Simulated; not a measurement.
All-electron atom: the iridium ion Ir2+ in [Xe] 4f14 5d6.5 6d0.5 (fractional occupations, a model configuration). Method: Dirac Kohn-Sham, PBE, spin-unpolarised, spherical densities, finite nucleus; open shells are shared between the two j in proportion to 2j + 1; Fermi nuclear charge, rms radius 5.4032 fm; computed with a radial shooting solver on a logarithmic mesh with Libxc functionals.

Spin-orbit splittings of the eigenvalues, e(l+1/2) - e(l-1/2), with zeta = 2 splitting/(2l+1) and mean radii in bohr:

| shell | occ. | splitting (eV) | zeta (eV) | <r> j=l-1/2 | <r> j=l+1/2 |
|---|---|---|---|---|---|
| 2p | 6 | 1627 | 1085 | 0.06017 | 0.06848 |
| 3p | 6 | 356.3 | 237.6 | 0.1801 | 0.1954 |
| 3d | 10 | 77.01 | 30.80 | 0.1705 | 0.1752 |
| 4p | 6 | 84.28 | 56.18 | 0.4267 | 0.4604 |
| 4d | 10 | 15.65 | 6.258 | 0.4719 | 0.4831 |
| 4f | 14 | 3.120 | 0.8915 | 0.5312 | 0.5389 |
| 5p | 6 | 13.64 | 9.094 | 1.062 | 1.159 |
| 5d | 6.5 | 1.377 | 0.5509 | 1.559 | 1.609 |
| 5f | 0 | 0.004234 | 0.001210 | 5.836 | 5.846 |
| 6p | 0 | 1.504 | 1.002 | 2.984 | 3.239 |
| 6d | 0.5 | 0.1330 | 0.05321 | 4.933 | 5.019 |

The calculation behind this took 0.19 s (wall time) on one thread of Arm Neoverse V2. The host was shared, so the time is rough.
